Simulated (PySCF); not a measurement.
PySCF was given this input:
```python
from pyscf import gto, scf, dft

mol = gto.Mole()
mol.atom = '''
    C    -0.02333821   -0.27178422    1.23058526
    N     0.03459018    0.54534707    0.00080941
    C    -0.01095720   -0.26891545   -1.23138777
    H     0.81917921   -0.96023702    1.25829085
    H     0.01259112    0.36354745    2.11314052
    H    -0.94632669   -0.84824181    1.24954279
    H     0.89993071    1.10048027    0.00580798
    H     0.83180433   -0.95731169   -1.25222260
    H     0.03383921    0.36847078   -2.11205406
    H    -0.93370156   -0.84531649   -1.26097066
    H    -1.69959359    1.99741307   -0.00621966
'''
mol.basis = 'def2-sv(p)'
mol.charge = 1
mol.verbose = 3
mol.build()

mf = dft.RKS(mol)
mf.xc = 'pbe0'
mf.kernel()
mo_i, mo_e, stable_i, stable_e = mf.stability(internal=True, external=True, return_status=True, nroots=6, tol=1e-6)
print('internally stable:', stable_i, ' externally stable:', stable_e)
if not stable_e:
    umf = mf.to_uhf() if not hasattr(mf, 'xc') else mf.to_uks()
    umf.scf_summary = {}
    umf.kernel(umf.make_rdm1(mo_e, umf.mo_occ))
```

This is dimethylammonium with one N–H bond stretched to 2.2 times its length. The closed-shell solution is internally stable but unstable towards a spin-unrestricted one, and the unrestricted run that follows falls back to the closed-shell state. The values below are for that restricted state, not for the lowest unrestricted solution.

Q: Predict the HOMO energy from PBE0/def2-SV(P) in PySCF.

A: -14.48 eV

Q: Estimate the nuclear repulsion energy that PBE0/def2-SV(P) returns for this input.

A: 88.3742 Eh

Q: Give the number of basis functions at the level PBE0/def2-SV(P).

A: 58

Q: What is the computed HOMO-LUMO gap (PBE0/def2-SV(P))?

A: 3.73 eV

Q: What is the computed Mulliken (on the basis functions themselves) charges in atom order (PBE0/def2-SV(P))?

A: C1 -0.27, N2 -0.36, C3 -0.27, H4 0.21, H5 0.21, H6 0.20, H7 0.33, H8 0.21, H9 0.21, H10 0.20, H11 0.31

Q: What is the computed total energy (PBE0/def2-SV(P))?

A: -135.0606 Eh
